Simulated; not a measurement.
Program: an electronic-structure code.

Input file:

```yaml
crystal:
  periodic: [false, false, false]
  atoms:
    - { symbol: Sn, position_ang: [-0.342277, -0.26016, -0.551346] }
    - { symbol: Te, position_ang: [0.002117, 0.80482, 1.959717] }
    - { symbol: H, position_ang: [0.502478, -1.743672, -0.685075] }
    - { symbol: H, position_ang: [-2.026699, -0.511489, -0.704978] }
    - { symbol: H, position_ang: [0.212892, 0.837708, -1.742589] }
    - { symbol: H, position_ang: [1.65149, 0.872793, 1.724272] }
basis:
  gaussian: { orbitals: def2-SVP }
hamiltonian:
  xc: r2scan
  dispersion: d4
neb:
  order_check: false
  images: 7
  f_tol: 0.03
  max_iterations: 8
  initial_path: idpp
  final_atoms:
    - { symbol: Sn, position_ang: [-0.19355966, -0.36179003, -0.5653586] }
    - { symbol: Te, position_ang: [1.00983033, 0.11780714, 1.85902471] }
    - { symbol: H, position_ang: [0.16380705, -1.99421055, -0.92896358] }
    - { symbol: H, position_ang: [-1.88612107, -0.12864007, -0.44304094] }
    - { symbol: H, position_ang: [0.45285249, 0.67736648, -1.76386706] }
    - { symbol: H, position_ang: [0.45319187, 1.68946703, 1.84220647] }
  n_images: 5
```

Launched with:

```bash
$ dft run input.yaml --threads 1 --pin off --max-ram 2048MiB --backend cpu --events-out ev --progress --plain --runs-dir out
```

Q: Does this input run?

A: The input was rejected before any iteration.

```
Error: YAML parse error: error: line 28 column 3: unknown field `n_images`, expected one of images, spring, climbing, order_check, relax_end_points, f_tol, exx_force_gate, max_iterations, max_displacement, density_extrapolation, optimiser, initial_path, freeze_fraction, magnetization_jump, magnetization_bend, levels_near_fermi, parallel_images, constraints, final_atoms
  --> <input>:28:3
   |
26 |     - { symbol: H, position_ang: [0.45285249, 0.67736648, -1.763867…
27 |     - { symbol: H, position_ang: [0.45319187, 1.68946703, 1.8422064…
28 |   n_images: 5
   |   ^ unknown field `n_images`, expected one of images, spring, climbing, order_check, relax_end_points, f_tol, exx_force_gate, max_iterations, max_displacement, density_extrapolation, optimiser, initial_path, freeze_fraction, magnetization_jump, magnetization_bend, levels_near_fermi, parallel_images, constraints, final_atoms
```

Timing: the r2SCAN-D4/def2-SVP path search behind this (6 atoms in its input) lasted 0.02 s of wall time on one thread of Arm Neoverse V1. The host was shared with other jobs. The program was a development build.
